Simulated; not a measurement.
C4+, 2 electrons, occupied as [He]. All-electron calculation, non-relativistic Kohn-Sham, LB94 model potential, spin-unpolarised, spherical densities, point nucleus. Program: a radial shooting solver on a logarithmic mesh with Libxc functionals.

Radial electron density D(r) = 4 pi r^2 rho(r):

```
   r/bohr * D(r) (the largest magnitude, 5.98, reaches the edge; | marks zero)
  0.01501 |  *
  0.01833 |   *
  0.02221 |    *
  0.02691 |      *
  0.03287 |         *
  0.03983 |             *
  0.04826 |                 *
  0.05895 |                       *
  0.07142 |                              *
  0.08724 |                                     *
   0.1057 |                                            *
   0.1281 |                                                  *
   0.1564 |                                                      *
   0.1895 |                                                      *
   0.2297 |                                                  *
   0.2805 |                                          *
   0.3399 |                                *
   0.4151 |                    *
    0.503 |           *
   0.6095 |    *
   0.7444 | *
    0.902 *
    1.102 *
    1.335 *
```

D(r) has 1 maximum, at r = 0.175 bohr.

Cost: the run behind this took 0.33 s on one thread (processor not recorded).
